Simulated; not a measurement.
Species: Ac74+. Configuration: [Ne] 3s2 3p3. All-electron calculation, scalar-relativistic Kohn-Sham, PBE, spin-polarised, spherical densities, finite nucleus; open shells are filled with parallel spins first (spin-orbit coupling, left out, can overturn this in heavy ions); Fermi nuclear charge, rms radius 5.6697 fm. Program: a radial shooting solver on a logarithmic mesh with Libxc functionals.

Normalised radial functions P(r) = r R(r), r in bohr:

r          2s down  2p down
0.000863    0.9754   0.0279
0.0009653   1.0512   0.0334
0.001071    1.1253   0.0395
0.001198    1.2092   0.0473
0.001329    1.2906   0.0559
0.001475    1.3753   0.0661
0.00165     1.4696   0.0791
0.001831    1.5595   0.0934
0.002031    1.6510   0.1104
0.002272    1.7504   0.1320
0.002521    1.8423   0.1557
0.002797    1.9323   0.1837
0.003129    2.0255   0.2192
0.003472    2.1063   0.2581
0.003883    2.1844   0.3074
0.004309    2.2457   0.3611
0.004781    2.2931   0.4237
0.005348    2.3244   0.5022
0.005934    2.3308   0.5870
0.006584    2.3110   0.6847
0.007364    2.2550   0.8058
0.008171    2.1657   0.9345
0.009067    2.0353   1.0803
0.01014     1.8439   1.2576
0.01125     1.6144   1.4418
0.01259     1.3078   1.6616
0.01397     0.9662   1.8850
0.0155      0.5700   2.1255
0.01733     0.0856   2.4006
0.01923    -0.4115   2.6666
0.02134    -0.9444   2.9369
0.02387    -1.5431   3.2243
0.02649    -2.1035   3.4778
0.02963    -2.6870   3.7232
0.03287    -3.1848   3.9125
0.03648    -3.6141   4.0513
0.0408     -3.9715   4.1298
0.04527    -4.1826   4.1253
0.05023    -4.2611   4.0381
0.05618    -4.1887   3.8481
0.06234    -3.9791   3.5853
0.06917    -3.6472   3.2489
0.07737    -3.1824   2.8226
0.08585    -2.6876   2.3903
0.09603    -2.1320   1.9148
0.1066     -1.6354   1.4913
0.1182     -1.1898   1.1079
0.1322     -0.7916   0.7588
0.1467     -0.5074   0.5026
0.1628     -0.3030   0.3120
0.1821     -0.1593   0.1722
0.2021     -0.0802   0.0913
0.2242     -0.0367   0.0443
0.2508     -0.0140   0.0182
0.2783     -0.0051   0.0071
0.3113     -0.0015   0.0022
0.3454     -0.0004   0.0007
0.3832     -0.0001   0.0002
0.4286     0.0000   0.0000
0.4756     0.0000   0.0000

2s down: eigenvalue -26222 eV, 1 radial node at r = 0.0177 bohr, <r> = 0.0596 bohr, 90 % of the charge inside 0.0928 bohr. 2p down: eigenvalue -23095 eV, 0 radial nodes, <r> = 0.0549 bohr, 90 % of the charge inside 0.0895 bohr.

The run behind this took 0.16 s on one thread (processor not recorded).
